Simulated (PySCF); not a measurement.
```xyz
3
charge 1 multiplicity 1, angstrom
Ac    0.0000    0.0000   -0.1489
F     1.7318    0.0000    1.0610
F    -1.7318    0.0000    1.0610
```

Computed with PBE/[Ac Stuttgart RSC 1997 with ECP60, F def2-SVP], scalar-relativistic core potentials, density fitting, no spin–orbit coupling, PySCF.

This geometry of [AcF2]+ is a stationary point at this level.

**Question.** What is the point group?

**Answer.** C2v.

**Question.** Is it a minimum?

**Answer.** Yes: all harmonic wavenumbers are real.

**Question.** Which band is strongest in the infrared?

**Answer.** 585 cm⁻¹ (b2), 131 km/mol.

**Question.** Give the ideal-gas entropy at 298.15 K and 1 bar by parts.

**Answer.** translation 178.4, rotation 99.7, vibration 18.5, spin 0.0; total 296.6 J/(mol K).

Only a few start shapes were tried, so a lower isomer may exist. Spin–orbit coupling, left out here, can matter for elements this heavy.

Timing: the PySCF run behind this (3 atoms in its input) needed 38 s of wall time on 4 threads (processor not recorded).
